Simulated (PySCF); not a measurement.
# Md⁹³⁺: ionisation energy

Md⁹³⁺ [He] 2s2 2p4 [2p1/2^2 2p3/2^2, M_J = 2] → Md⁹⁴⁺ [He] 2s2 2p3 [2p1/2^2 2p3/2^1, M_J = 3/2], as a difference of total energies. All numbers are calculated (PySCF 2.14, the two-component X2C-1e Hamiltonian, in an even-tempered Gaussian basis (16 s from 100 bohr⁻², ratio 2.4; 14 p from 130 bohr⁻², ratio 2.4; 5 d from 430 bohr⁻², ratio 2.6; 4 f from 640 bohr⁻², ratio 2.6)). Correlated levels: nothing frozen; the 26 highest virtual spinors dropped. "Screened" scales the spin-orbit matrix elements by Boettger's factors to mimic the two-electron term; Breit and QED terms are absent.

| method | ionisation energy (eV) |
| --- | --- |
| GHF (spin-free) | 33576.7 |
| GMP2 (spin-free) | 33578.7 |
| GHF (screened spin-orbit) | 32050.7 |
| GMP2 (screened spin-orbit) | 32051.6 |

For this ion Breit and QED terms and the two-electron picture change, all absent here, outweigh the correlation shift from GHF to GMP2.

The spin-free rows relax to the high-spin LS determinant and lack the spin-orbit shift.

The labels give the starting determinants; with spin-orbit coupling the two ends relaxed to ⟨J²⟩ = 6.00, ⟨L²⟩ = 3.39, ⟨S²⟩ = 1.42 and ⟨J²⟩ = 3.75, ⟨L²⟩ = 2.68, ⟨S²⟩ = 1.47.

For comparison: 32000 ± 400 eV (theoretical estimate listed by NIST; NIST Atomic Spectra Database, ionization energies).
